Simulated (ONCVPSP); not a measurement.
# Logarithmic derivatives: actinium, ONCV

actinium (Ac), optimised norm-conserving Vanderbilt (ONCV), made with ONCVPSP 4.0.1 (PBE, scalar-relativistic). Core [Xe] 4f14, reference 5d10 6s2 6p6 6d2 7s1. Waves: 6s+7s: rc 2.25 bohr, ncon 3, nbas 6, qcut 4.9 1/bohr, 3 projectors, debl 3.8 Ha; 6p: rc 3.00 bohr, ncon 4, nbas 7, qcut 3.7 1/bohr, 2 projectors, debl 0.4 Ha; 5d+6d: rc 1.75 bohr, ncon 4, nbas 9, qcut 8.2 1/bohr, 2 projectors; f scattering state at 0.13 Ha: rc 3.05 bohr, ncon 3, nbas 7, qcut 3.9 1/bohr, 1 projector. Local part: polynomial inside 1.25 bohr (lpopt 5, dvloc0 0 Ha). Core correction: Teter function fitted to the true core (icmod 2), fcfact 0.3.

In the p channel the program set the typed energies aside and used -0.713, 0.250 Ha.

The phase is arctan(r·R′/R) of the radial function R(r), unwrapped; energies in Ha, scanned from -4 to 5 Ha. A pole is an energy at which the radial function vanishes at the test radius. The pseudo phase is shifted by a multiple of π to meet the all-electron one at the reference energy, and phase errors are pseudo minus all-electron; the curves can meet again beyond the range given. Levels narrower than the energy grid can be missing from the lists of poles. Where the grid stepped over a known ghost or core level, its pole and its step of π were put in at the level’s energy.

| channel | radius (bohr) | reference energy (Ha) | poles, all-electron | poles, pseudo | unbroken range about the reference energy with phases within 0.05 rad | phase error 1 Ha above the reference energy (rad) |
| --- | --- | --- | --- | --- | --- | --- |
| s | 2.28 | -0.13 | -1.01, 4.61 | -1.01, 4.61 | the whole range | -0.000 |
| p | 3.04 | -0.71 | -0.54, 2.34 | -1.23, -0.54, 2.31 | -1.2 to 3.3 | +0.000 |
| d | 1.78 | -0.07 | -2.71 | -2.71 | the whole range | +0.007 |
| f | 3.10 | 0.13 | 0.14, 2.03 | 0.14, 4.43 | 0.0 to 0.4 | +0.988 |

Note: ghosts flagged at negative energy: s at -125.2 eV, p at -33.5 eV; GHOST(+) flagged for f at 17.6 eV. A true bound ghost makes a file unfit for plane-wave use.

Phases in the p channel:

```
E (Ha)  all-electron  pseudo
 -3.98         1.430   4.571
 -3.50         1.417   4.559
 -3.02         1.401   4.542
 -2.54         1.377   4.519
 -2.06         1.340   4.482
 -1.58         1.267   4.408
 -1.10         0.967   0.970
 -0.62        -1.486  -1.486
 -0.14        -1.807  -1.807
  0.34        -2.258  -2.258
  0.82        -4.016  -4.016
  1.30        -4.499  -4.500
  1.78        -4.631  -4.632
  2.26        -4.702  -4.706
  2.74        -4.761  -4.770
  3.22        -4.833  -4.867
  3.70        -4.990  -5.284
  4.18        -6.139  -7.503
  4.66        -7.546  -7.739
```

Run time: the ONCVPSP run behind this needed 6.5 s on one thread (processor not recorded).
